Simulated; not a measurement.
Results of a calculation; reference values are marked as such.
Np II, 92 electrons, occupied as [Rn] 5f4 6d1 7s1. Code: a radial shooting solver on a logarithmic mesh with Libxc functionals. Model: Dirac Kohn-Sham, HCTH/407, spin-unpolarised, spherical densities, finite nucleus; open shells fill j = l - 1/2 first; Fermi nuclear charge, rms radius 5.7436 fm.

Normalised radial functions P(r) = r R(r) (large component), r in bohr:

r,6p3/2,7s1/2
0.001635,0.0030,0.0321
0.002642,0.0072,0.0402
0.004269,0.0163,0.0460
0.006845,0.0350,0.0436
0.01106,0.0700,0.0245
0.01788,0.1214,-0.0166
0.02866,0.1601,-0.0616
0.04632,0.1067,-0.0544
0.07485,-0.0967,0.0452
0.12,-0.2141,0.0886
0.1939,0.1117,-0.0830
0.3134,0.2615,-0.0673
0.5024,-0.3401,0.1903
0.812,-0.1898,-0.0886
1.312,0.7387,-0.2632
2.104,0.7293,0.2840
3.4,0.2112,0.5977
5.494,0.0170,0.3214
8.809,0.0002,0.0468

6p3/2: eigenvalue -27.838 eV, 4 radial nodes at r = 0.0614, 0.172, 0.395, 0.894 bohr, <r> = 1.84 bohr, 90 % of the charge inside 2.66 bohr. 7s1/2: eigenvalue -9.307 eV, 6 radial nodes at r = 0.0151, 0.0623, 0.160, 0.350, 0.742, 1.71 bohr, <r> = 3.78 bohr, 90 % of the charge inside 5.51 bohr.

Cost: the calculation behind this took 0.21 s of wall time on one thread (processor not recorded).
